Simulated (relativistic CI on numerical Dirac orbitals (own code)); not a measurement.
## Radial parameters of N³⁺

Calculated at this level of theory: Dirac-Coulomb-Breit CI, orbitals from a KLI potential per configuration, QED by a radiative potential, valence Slater integrals scaled by 0.85, P86 correlation energy added to each configuration (own radial code, finite nucleus).

Slater integrals F^k, G^k are unscaled and averaged over j, outside the closed core 1s2; ζ comes from projecting the Hamiltonian with its Breit term on Σ l·s of the shell.

- 2s 2p: G^1(2s,2p) = 111970, ζ(2p) = 140.13 cm⁻¹; <r>(2s) = 1.106, <r^2>(2s) = 1.435, <r>(2p) = 1.036, <r^2>(2p) = 1.309 (bohr units).
- 2p2: F^2(2p,2p) = 90146, ζ(2p) = 135.67 cm⁻¹; <r>(2p) = 1.046, <r^2>(2p) = 1.335 (bohr units).
- 2p 3s: ζ(2p) = 164.78, G^1(2p,3s) = 9029.7 cm⁻¹; <r>(2p) = 0.9931, <r^2>(2p) = 1.206, <r>(3s) = 2.802, <r^2>(3s) = 8.88 (bohr units).

In this model ζ of a weakly bound d, f or g electron outside closed shells comes out too small, for d by up to a factor of two or three and at times with the wrong sign; that of an outer p electron is too small as well.

Correlation outside the listed configurations is missing or only estimated. Rates and lifetimes follow the computed energies, as ν³ (E1, M1) or ν⁵ (E2), and can be off by large factors. Over the whole run, shown here or not, 41 excited levels up to 521863 cm⁻¹ could be paired with measured ones (the extract of the measured tables used here holds 51 up to that energy). Computed and measured energies differ by 1386 cm⁻¹ on average and 9727 at most. Of these pairs 2 are doubtful; for the other 39 the mean difference is 1072 cm⁻¹ and the largest 3900. Levels without a partner can miss by more.

The 5 pairs that miss most, in cm⁻¹ above the ground level. Purity is the weight of the leading LS term in the computed level. A pair is called doubtful where the pairing or the tabulated value may be wrong.

| Level | Measured | Computed | Miss | Purity (%) | Paired by | Pairing |
| --- | --- | --- | --- | --- | --- | --- |
| 2p2 1D_2 | 188882 | 192763 | +3880 | 99 | term | no doubt found |
| 2s 3s 1S_0 | 388855 | 386270 | -2585 | 96 | term | no doubt found |
| 2p 3p 3S_1 | 498046 | 488318 | -9727 | 73 | term | doubtful: the tabulated value was read from a scan |
| 2p 3p 1S_0 | 515570 | 519469 | +3900 | 77 | term | no doubt found |
| 2s 4f 1F°_3 | 521863 | 516576 | -5286 | 100 | term | doubtful: the tabulated value was read from a scan |

Measured levels: Moore, Selected Tables of Atomic Spectra, NSRDS-NBS 3, section 4. The table was read from a scan.

Average energies of the first 10 of the 15 configurations of the run, taken without configuration mixing and counted from the average of 2s2. Mixing can move them by several eV, and the other configurations can lie among them:

```json
{"Configuration": "2s2", "Parity": "even", "States": "1", "Average above that of 2s2 (eV)": "0.0"}
{"Configuration": "2s 2p", "Parity": "odd", "States": "12", "Average above that of 2s2 (eV)": "8.7"}
{"Configuration": "2p2", "Parity": "even", "States": "15", "Average above that of 2s2 (eV)": "21.5"}
{"Configuration": "2p 3s", "Parity": "odd", "States": "12", "Average above that of 2s2 (eV)": "56.3"}
{"Configuration": "2p 3p", "Parity": "even", "States": "36", "Average above that of 2s2 (eV)": "59.1"}
{"Configuration": "2s 3s", "Parity": "even", "States": "4", "Average above that of 2s2 (eV)": "45.6"}
{"Configuration": "2s 3p", "Parity": "odd", "States": "12", "Average above that of 2s2 (eV)": "48.8"}
{"Configuration": "2s 3d", "Parity": "even", "States": "20", "Average above that of 2s2 (eV)": "50.6"}
{"Configuration": "2s 4s", "Parity": "even", "States": "4", "Average above that of 2s2 (eV)": "59.8"}
{"Configuration": "2s 4p", "Parity": "odd", "States": "12", "Average above that of 2s2 (eV)": "61.1"}
```

Cost: the run behind this took 0.53 s on one thread (processor not recorded).
